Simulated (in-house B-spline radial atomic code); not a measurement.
A run on Ho (an excited or competing configuration) that did not converge. Method: scalar-relativistic (X2C) TPSSh, spin-polarised, spherical fractional occupations, exact exchange averaged over the configuration, Fermi nucleus of rms radius 5.2022 fm; computed with a B-spline radial code for spherical atoms.

Command:
```bash
python run_scf.py task.json out
```
Settings (nuclear radius in fm, mass in u):
```
Z                67
configuration    [Xe] 4f12 6s1
hamiltonian      x2c
method           tpssh
spin_polarised   True
nucleus          fermi
rms_radius       5.2022
atomic_mass      164.93033
speed_of_light   137.035999084
exact_exchange   averaged over the configuration
```

First and last ten iterations of the last attempt (damped for 15 steps, keeping 80 % of the old Fock matrix, then DIIS):
```
 iter        energy (Eh)    residual
    1      -12545.213859    7.08e-01
    2      -12556.429758    1.55e+00
    3      -12585.141667    9.93e-01
    4      -12600.973203    6.45e-01
    5      -12609.001954    4.13e-01
    6      -12612.692264    2.66e-01
    7      -12614.233463    1.77e-01
    8      -12614.850158    1.13e-01
    9      -12615.117258    7.40e-02
   10      -12615.252848    5.64e-02
  111      -12604.946938    2.95e-01
  112      -12604.944157    2.95e-01
  113      -12604.859720    2.96e-01
  114      -12604.947113    2.96e-01
  115      -12615.329279    3.67e-02
  116      -12615.316408    3.95e-02
  117      -12542.016127    7.07e-01
  118      -12542.035434    7.07e-01
  119      -12541.994730    7.06e-01
  120      -12541.793146    7.08e-01
 not converged after 120 iterations
```

The smallest residual met was 1.9e-03; the threshold is about 7e-07. No energy from this run should be used. Time taken, with all properties: 13 s on 1 thread of Arm Neoverse N1, on a shared host.
